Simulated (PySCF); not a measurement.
A series of related molecules.

All values: PBE0/pcSseg-1 (PySCF) at GFN2-xTB geometries, gas phase, one conformer each.

Question: Rank by HOMO energy, lowest first.
A. `F[C@]12CCO[C@](F)(C1)C2`
B. `[C@]12(F)C[C@@](F)(C2)CC1`
C. `F[C@]12C=C[C@](F)(C1)C2`
D. `F[C@]12CCC[C@](F)(C1)C2`

Answer: D (-8.75 eV), B (-8.60 eV), A (-7.69 eV), C (-7.40 eV).

Question: Rank by the lowest IAO charge on any atom, highest value first.
A. `F[C@]12CCC[C@](F)(C1)C2`
B. `F[C@]12C=C[C@](F)(C1)C2`
C. `F[C@]12CCO[C@](F)(C1)C2`

Answer: B (-0.295 e), A (-0.320 e), C (-0.390 e).

All values together:

```json
{"SMILES": "F[C@]12CC[C@](F)(C1)C2", "change": "parent", "formula": "C6H8F2", "μ (D)": "1.14", "HOMO (eV)": "-8.60", "LUMO (eV)": "1.34", "lowest IAO charge (e)": "-0.309 (C)", "highest IAO charge (e)": "+0.322 (C)", "lowest Hirshfeld charge (e)": "-0.115 (F)", "highest Hirshfeld charge (e)": "+0.104 (C)"}
{"SMILES": "F[C@]12CCC[C@](F)(C1)C2", "change": "CH2 inserted into a C-C bond", "formula": "C7H10F2", "μ (D)": "2.00", "HOMO (eV)": "-8.75", "LUMO (eV)": "1.15", "lowest IAO charge (e)": "-0.320 (F)", "highest IAO charge (e)": "+0.321 (C)", "lowest Hirshfeld charge (e)": "-0.120 (F)", "highest Hirshfeld charge (e)": "+0.105 (C)"}
{"SMILES": "F[C@H]1[C@@]2(F)CC[C@]1(F)C2", "change": "H on C replaced by F", "formula": "C6H7F3", "μ (D)": "1.66", "HOMO (eV)": "-8.55", "LUMO (eV)": "1.44", "lowest IAO charge (e)": "-0.313 (F/C)", "highest IAO charge (e)": "+0.301 (C)", "lowest Hirshfeld charge (e)": "-0.110 (F)", "highest Hirshfeld charge (e)": "+0.094 (C)"}
{"SMILES": "F[C@]12C=C[C@](F)(C1)C2", "change": "C-C bond made double", "formula": "C6H6F2", "μ (D)": "0.72", "HOMO (eV)": "-7.40", "LUMO (eV)": "-0.38", "lowest IAO charge (e)": "-0.295 (F)", "highest IAO charge (e)": "+0.310 (C)", "lowest Hirshfeld charge (e)": "-0.111 (F)", "highest Hirshfeld charge (e)": "+0.104 (C)"}
{"SMILES": "F[C@]12CCO[C@](F)(C1)C2", "change": "O inserted into a C-C bond", "formula": "C6H8F2O", "μ (D)": "2.01", "HOMO (eV)": "-7.69", "LUMO (eV)": "1.17", "lowest IAO charge (e)": "-0.390 (O)", "highest IAO charge (e)": "+0.497 (C)", "lowest Hirshfeld charge (e)": "-0.152 (O)", "highest Hirshfeld charge (e)": "+0.165 (C)"}
{"SMILES": "C=C[C@@H]1[C@@]2(F)CC[C@]1(F)C2", "change": "H on C replaced by vinyl", "formula": "C8H10F2", "μ (D)": "1.20", "HOMO (eV)": "-7.38", "LUMO (eV)": "0.17", "lowest IAO charge (e)": "-0.311 (C)", "highest IAO charge (e)": "+0.321 (C)", "lowest Hirshfeld charge (e)": "-0.111 (F)", "highest Hirshfeld charge (e)": "+0.104 (C)"}
```

Conformers: `[CH2:1]=[CH:2][C@@H:3]1[C@@:4]2([F:5])[CH2:6][CH2:7][C@:8]1([F:9])[CH2:10]2` with C1–C2–C3–C4 -145°.

Q: Give the shifts from the parent, `F[C@]12CC[C@](F)(C1)C2`.

A: 
| SMILES | change in μ (D) | change in HOMO (eV) | change in LUMO (eV) |
| --- | --- | --- | --- |
| F[C@]12CCC[C@](F)(C1)C2 | +0.86 | -0.15 | -0.19 |
| F[C@H]1[C@@]2(F)CC[C@]1(F)C2 | +0.52 | +0.05 | +0.10 |
| F[C@]12C=C[C@](F)(C1)C2 | -0.42 | +1.20 | -1.72 |
| F[C@]12CCO[C@](F)(C1)C2 | +0.87 | +0.91 | -0.17 |
| C=C[C@@H]1[C@@]2(F)CC[C@]1(F)C2 | +0.06 | +1.22 | -1.17 |

Timing: 6 timed runs behind this (PBE0/pcSseg-1 NMR shielding; inputs of 14 to 20 atoms) took 16 to 38 s of wall time each (median 28 s), on one thread of Arm Neoverse V2. The hosts were shared, so the times are rough.
